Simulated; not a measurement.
`CC(C)I` + `C1=COCC1` → `CC1C=COC1` + `CCI`  (formal exchange of groups at a C–C bond)

Calculated with an electronic-structure code (gas phase, PBE0-D4/def2-TZVP geometries, no zero-point term in ΔE). CBS: MP2 limit from def2 TZ/QZ plus the TZ coupled-cluster correction, frozen cores. DFT in def2-TZVPP. B3LYP here is the variant with VWN-RPA as its local correlation; programs differ in this. def2 core potentials past Kr. For I outer-core shells are correlated without core-valence functions, which leaves a few kJ/mol of doubt a bond.

`CC(C)I`:

Cartesian coordinates in Å:
```
C -0.497 0.704 -0.971
C -0.442 -0.236 0.209
C 0.962 -0.632 0.600
I -1.437 0.678 1.909
H -1.521 0.967 -1.234
H 0.054 1.624 -0.766
H -0.034 0.218 -1.837
H -1.057 -1.118 0.031
H 1.560 0.244 0.857
H 0.970 -1.315 1.450
H 1.441 -1.133 -0.248
```

`C1=COCC1`:

Cartesian coordinates in Å:
```
C 0.971 0.637 -0.189
C 0.348 1.010 0.921
O -0.812 0.358 1.183
C -0.904 -0.707 0.219
C 0.134 -0.409 -0.871
H 1.888 1.059 -0.570
H 0.616 1.767 1.645
H -0.679 -1.643 0.740
H -1.932 -0.743 -0.143
H 0.695 -1.306 -1.146
H -0.324 -0.021 -1.789
```

`CC1C=COC1`:

Z-matrix (Å, degrees):
```
C
C 1 1.525
H 1 1.094 2 111.2
H 1 1.093 2 111.0 3 120.1
H 1 1.093 2 110.5 3 -120.3
C 2 1.507 1 112.4 3 178.1
C 2 1.538 1 113.7 3 65.3
H 2 1.095 1 108.9 3 -57.4
C 6 1.327 2 108.5 1 -108.2
H 6 1.079 2 125.4 1 66.5
O 7 1.438 2 107.1 1 102.8
H 7 1.091 2 113.4 1 -16.2
H 7 1.094 2 111.5 1 -139.9
H 9 1.081 6 129.9 2 175.3
```

`CCI`:

Cartesian coordinates in Å:
```
C 0.210 -0.315 0.732
C 0.035 0.184 -0.679
I -1.859 1.160 -0.961
H 1.186 -0.803 0.826
H -0.559 -1.042 0.997
H 0.168 0.502 1.453
H 0.045 -0.618 -1.413
H 0.775 0.932 -0.955
```

```json
{"level": "PBE-D4", "ΔE (kJ/mol)": "1.5", "difference from CCSD(T)/CBS": "-0.5"}
{"level": "B3LYP-D4", "ΔE (kJ/mol)": "0.8", "difference from CCSD(T)/CBS": "-1.2"}
{"level": "ωB97X-V", "ΔE (kJ/mol)": "0.1", "difference from CCSD(T)/CBS": "-1.9"}
{"level": "ωB97M-V", "ΔE (kJ/mol)": "0.6", "difference from CCSD(T)/CBS": "-1.4"}
{"level": "B2PLYP", "ΔE (kJ/mol)": "0.9", "difference from CCSD(T)/CBS": "-1.1"}
{"level": "PBE", "ΔE (kJ/mol)": "1.4", "difference from CCSD(T)/CBS": "-0.6"}
{"level": "PBE0", "ΔE (kJ/mol)": "1.0", "difference from CCSD(T)/CBS": "-1.0"}
{"level": "HF/def2-TZVPP", "ΔE (kJ/mol)": "-1.3", "difference from CCSD(T)/CBS": "-3.3"}
{"level": "MP2/def2-TZVPP", "ΔE (kJ/mol)": "2.1", "difference from CCSD(T)/CBS": "0.1"}
{"level": "HF/def2-QZVPP", "ΔE (kJ/mol)": "-1.4", "difference from CCSD(T)/CBS": "-3.4"}
{"level": "CCSD(T)/CBS", "ΔE (kJ/mol)": "2.0", "difference from CCSD(T)/CBS": "0"}
```

Largest T1 diagnostic among the species: 0.012.

CCSD(T)/CBS has its own doubt, a few kJ/mol and more with outer-core shells, so smaller differences from it don't rank the levels.

Wall times of runs on species here (8 to 14 atoms): PBE-D4/def2-TZVPP single point (4 runs), 1.4 to 3.6 s each; B3LYP-D4/def2-TZVPP single point (4 runs), 1.9 to 7 s each; B97M-V/def2-TZVPP single point (3 runs), 5 to 8 s each; wB97M-V/def2-TZVPP single point (4 runs), 6 to 16 s each; PBE0-D4/def2-TZVP relaxation (4 runs), 8.5 to 38 s each; CCSD(T)/def2-TZVPP single point (4 runs), 41 s to 19 min each. They ran on 4 threads of Arm Neoverse V1 or Arm Neoverse V2. The hosts were shared with other jobs. The program was a development build.
